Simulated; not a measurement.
All-electron atom: Pm IV in [Kr] 4d10 4f4.5 5s2 5p5.5 (fractional occupations, a model configuration).

All-electron calculation, scalar-relativistic Kohn-Sham, SCAN, spin-polarised, spherical densities, finite nucleus; open shells are filled with parallel spins first (spin-orbit coupling, left out, can overturn this in heavy ions); meta-GGA in the generalised Kohn-Sham scheme; Fermi nuclear charge, rms radius 4.962 fm. Program: a radial shooting solver on a logarithmic mesh with Libxc functionals.

Energy parts (eV):
part                      energy
total                 -272658.30
kinetic                290807.26
electron-nucleus      -661301.44
Hartree                104069.99
exchange-correlation    -6234.11

Orbitals (lengths in bohr, moments of r in powers of bohr; r(max) is where P^2 peaks; r(90%) holds 90 % of the orbital's charge):
| orbital | occ. | eigenvalue (eV) | r(90%) | <1/r> | r(max) |
|---|---|---|---|---|---|
| 1s up | 1 | -45116.05 | 0.0419 | 67.42 | 0.01479 |
| 1s down | 1 | -45116.02 | 0.0419 | 67.42 | 0.01479 |
| 2s up | 1 | -7380.003 | 0.153 | 15.61 | 0.08371 |
| 2s down | 1 | -7379.939 | 0.153 | 15.61 | 0.08371 |
| 2p up | 3 | -6589.493 | 0.142 | 14.67 | 0.06763 |
| 2p down | 3 | -6589.429 | 0.142 | 14.67 | 0.06763 |
| 3s up | 1 | -1641.238 | 0.382 | 5.708 | 0.2382 |
| 3s down | 1 | -1639.502 | 0.381 | 5.713 | 0.2381 |
| 3p up | 3 | -1391.148 | 0.387 | 5.379 | 0.2336 |
| 3p down | 3 | -1389.353 | 0.387 | 5.385 | 0.2335 |
| 3d up | 5 | -1048.742 | 0.369 | 5.097 | 0.1921 |
| 3d down | 5 | -1047.264 | 0.368 | 5.102 | 0.1920 |
| 4s up | 1 | -354.3026 | 0.850 | 2.384 | 0.5523 |
| 4s down | 1 | -349.8897 | 0.850 | 2.382 | 0.5519 |
| 4p up | 3 | -271.7744 | 0.912 | 2.197 | 0.5762 |
| 4p down | 3 | -267.2811 | 0.912 | 2.196 | 0.5758 |
| 4d up | 5 | -155.0490 | 1.03 | 1.926 | 0.6024 |
| 4d down | 5 | -150.3299 | 1.03 | 1.924 | 0.6021 |
| 4f up | 4.5 | -31.1656 | 1.62 | 1.373 | 0.6309 |
| 5s up | 1 | -70.4604 | 2.01 | 0.9400 | 1.272 |
| 5s down | 1 | -67.9783 | 2.06 | 0.9187 | 1.290 |
| 5p up | 3 | -49.7852 | 2.33 | 0.8094 | 1.439 |
| 5p down | 2.5 | -47.7289 | 2.38 | 0.7913 | 1.449 |

The highest occupied level is 4f up at -31.166 eV. The electron density at the nucleus is 5.136e+05 e/bohr^3 (large components only).

Empty levels of this run are not shown, since the potential may be unsettled where no density lies.

Time and hardware: the run behind this needed 0.37 s (wall time) on one thread (processor not recorded).
